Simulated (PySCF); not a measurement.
# Calculated NMR parameters of F[C@@H]1C=C(OC(F)(F)F)OC1

* Formula: C5H4F4O2
* SMILES: F[C@@H]1C=C(OC(F)(F)F)OC1
* Point group of the computed structure: C1
* Degrees of unsaturation: 2
* Carbon signals: 5
* Proton signals: 4

Bonds (- single, = double, # triple, : aromatic): F1-C2 1.386 Å, C2-C3 1.497 Å, C3=C4 1.330 Å, C4-O5 1.369 Å, O5-C6 1.336 Å, C6-F7 1.327 Å, C6-F8 1.336 Å, C6-F9 1.333 Å, C4-O10 1.348 Å, O10-C11 1.427 Å, C11-C2 1.541 Å. C2 carries H12; C3 carries H13; C11 carries H14, H15. Stereochemistry as in F[C@@H]1C=C(OC(F)(F)F)OC1. H15 is cis to F1 on the ring; H14 is trans to F1 on the ring.

Level of theory: coordinates at the GFN2-xTB level, shieldings: GIAO PBE0/pcSseg-1, in PySCF (a single conformation, in vacuum, fast rotation and ring inversion assumed for equivalent nuclei, no relativistic terms).

δ = σ(ref) − σ, references computed at the same level: TMS for ¹H, ¹³C; CFCl3 for ¹⁹F; H2O for ¹⁷O.

| carbon | δC, type | δH (multiplicity) | HMBC from (2–3 bonds) | span of the C tensor (ppm) |
| --- | --- | --- | --- | --- |
| C2 | 98.1, CH | 6.26 (m) | H13, H15, H14 | 77 |
| C3 | 81.8, CH | 4.93 (m) | H12, H15, H14 | 111 |
| C4 | 169.1, C | – | H12, H13, H15, H14 | 137 |
| C6 | 128.9, C | – | – | 5 |
| C11 | 78.8, CH2 | H14 4.73 (m); H15 4.86 (m) | H12, H13 | 72 |

Other nuclei:
| atoms | nucleus | environment | δ (ppm) | σ (ppm) |
| --- | --- | --- | --- | --- |
| F7/F8/F9 | ¹⁹F | fluorine of an OCF3 group | -68.7 | 239.6 |
| F1 | ¹⁹F | fluorine on an sp3 carbon | -169.2 | 340.1 |
| O5 | ¹⁷O | ether oxygen | 171.0 | 165.1 |
| O10 | ¹⁷O | ether oxygen | 140.5 | 195.6 |

1. Carbon types of the structure: 2 × C, 2 × CH, 1 × CH2, which accounts for all hydrogens.
2. δC 169.1: alkene carbon bearing oxygen; an sp2 carbon further deshielded by the attached heteroatom.
3. δC 128.9: CF3 carbon; 4 electronegative neighbours deshield it.
4. δC 98.1: allylic sp3 CH bonded to F; pulled downfield by the heteroatom.
5. δC 81.8: β carbon of an enol-ether or enamine type C=C; the O or N lone pair pushes π density onto this β carbon and shields it.
6. δC 78.8: sp3 CH2 bonded to O; pulled downfield by the heteroatom.

Splittings by ¹⁹F in the carbon and heteronuclear signals aren't shown, as no couplings were computed. Shifts are as computed. Against solution values, carbons near 30 ppm lie about +3 ppm off and those near 130 ppm about +5 ppm. Of 1211 compounds with measured shifts, 218 miss one by over three times the rms of a fit or turn the order of signals round; such compounds aren't used in these exercises. Unscaled 19F shifts against computed CFCl3 carry errors that often reach 10 to 50 ppm. Experimental scales use liquid or dissolved standards, which lie at an offset from isolated H2O (liquid H2O: subtract about 36 ppm). No couplings were computed; multiplicities are counted from neighbouring protons, with m where these are inequivalent, close in shift, in a saturated or five-membered ring or joined by F or P, and br s for small geminal =CH2 splittings.

The PBE0/pcSseg-1 NMR shielding run behind this (15 atoms in its input) took 53 s on one thread (processor not recorded).
